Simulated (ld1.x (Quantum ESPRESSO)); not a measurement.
**PBE PAW dataset for Co (Z = 27), scalar-relativistic all-electron reference.**

- Element: cobalt
- Generator: ld1.x (Quantum ESPRESSO) 7.5
- Type: PAW
- Functional: PBE
- Relativity: scalar-relativistic
- Frozen core: [Ar]
- Valence charge: 9
- Reference configuration: 3d7 4s1 4p0 (charge +1)
- Partial waves: 4s (bound): rcut 1.65, rcutus 1.90 bohr; 4s channel at -0.5 Ry: rcut 1.65, rcutus 1.90 bohr; 4p (bound, empty): rcut 2.45, rcutus 2.85 bohr; 4p channel at 2.5 Ry: rcut 2.45, rcutus 2.85 bohr; 3d (bound): rcut 0.80, rcutus 1.05 bohr; 3d channel at 0.6 Ry: rcut 0.80, rcutus 1.05 bohr
- Local potential: all-electron potential smoothed inside 2.70 bohr (lloc = -1)
- Core correction: Bessel-smoothed model core, default radius (core density twice the valence density)
- Augmentation charge: PSQ, inside the norm-conserving radii

All-electron outer shells of the reference configuration (PBE, scalar-relativistic, ld1.x):

```json
{"shell": "3p", "level (eV)": "-74.47", "outermost node (bohr)": "0.28", "outermost maximum (bohr)": "0.68"}
{"shell": "3d", "level (eV)": "-16.96", "outermost node (bohr)": "–", "outermost maximum (bohr)": "0.66"}
{"shell": "4s", "level (eV)": "-12.76", "outermost node (bohr)": "0.96", "outermost maximum (bohr)": "2.21"}
{"shell": "4p", "level (eV)": "-7.47", "outermost node (bohr)": "1.04", "outermost maximum (bohr)": "2.76"}
```

What the tests gave:

| Property | Result |
| --- | --- |
| Cutoffs needed | 100 Ry and 180 Ry (the cutoffs (Ry, on a coarse ladder) from which the occupation-weighted sum of valence levels, in a spherical-Bessel basis at the reference potential, stays within 10 and 1 mRy of its value at 400 Ry) |
| Ghost test | ghost state, extra bound levels that the all-electron valence spectrum of the same l lacks: s at -112.6 eV; a true bound ghost makes a file unfit for plane-wave use (spherical-Bessel basis up to 400 Ry, 20 bohr box) |
| Largest excitation error | -1531 meV (all-electron minus pseudo) for 3d5 4s0 4p0, out of 7 test configurations |
| Lowest eigenvalue of the overlap operator | 0.68 (p channel) |
| Density cutoff estimated by the generator | 640 Ry |

Generation and tests took about 1.4 s on one core of a shared server CPU.
